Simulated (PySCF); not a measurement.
## A survey of ¹⁷O NMR shifts

- σ from GIAO-PBE0/pcSseg-1
- geometry: GFN2-xTB
- program: PySCF 2.14.0 with density-fitted response routines
- single conformer, relativity neglected, gas phase, equivalent nuclei averaged

Shieldings were converted by a linear fit to measured shifts: ¹⁷O: δ = 266.70 − 0.911σ (rms 10.7 ppm, 155 shifts, 12.2 ppm with the 3 outliers that the fit left out vs liquid water, solution or neat liquid). Occasional misses reach two or three times the rms, and more in compound classes unlike the fitted ones.

Task: Give the ¹⁷O shifts of `CC(=O)OCF`, `COC(=O)c1ccoc(=O)c1`, `CC(C)(CF)COC=O`.

Result: 
```csv
compound,environment,δ (ppm)
[CH3:1][C:2](=[O:3])[O:4][CH2:5][F:6],O3: ester carbonyl oxygen,384.6
[CH3:1][C:2](=[O:3])[O:4][CH2:5][F:6],O4: ester alkoxy oxygen,176.0
[CH3:1][O:2][C:3](=[O:4])[c:5]1[cH:6][cH:7][o:8][c:9](=[O:10])[cH:11]1,O10: carbonyl oxygen,367.1
[CH3:1][O:2][C:3](=[O:4])[c:5]1[cH:6][cH:7][o:8][c:9](=[O:10])[cH:11]1,O4: ester carbonyl oxygen,363.9
[CH3:1][O:2][C:3](=[O:4])[c:5]1[cH:6][cH:7][o:8][c:9](=[O:10])[cH:11]1,O8: ring oxygen,243.7
[CH3:1][O:2][C:3](=[O:4])[c:5]1[cH:6][cH:7][o:8][c:9](=[O:10])[cH:11]1,O2: ester alkoxy oxygen,127.6
[CH3:1][C:2]([CH3:3])([CH2:4][F:5])[CH2:6][O:7][CH:8]=[O:9],O9: ester carbonyl oxygen,353.9
[CH3:1][C:2]([CH3:3])([CH2:4][F:5])[CH2:6][O:7][CH:8]=[O:9],O7: ester alkoxy oxygen,150.0
```

Task: Match the shifts 748.9, 497.3, -1.1 ppm to `CC(C)(C)C(=O)Cl`, `C=NN[Si@@H](C)OCC`, `C=CC(=O)[SiH2]F`.

Result: 748.9: C=CC(=O)[SiH2]F (carbonyl oxygen); 497.3: CC(C)(C)C(=O)Cl (carbonyl oxygen); -1.1: C=NN[Si@@H](C)OCC (oxygen bonded to C, Si).

Time and hardware: 6 timed runs behind this (PBE0/pcSseg-1 NMR shielding; inputs of 11 to 20 atoms) needed 7.6 to 72 s of wall time each (median 26 s), on one thread of Arm Neoverse V2 (where recorded). Some hosts were shared, so the times are rough.
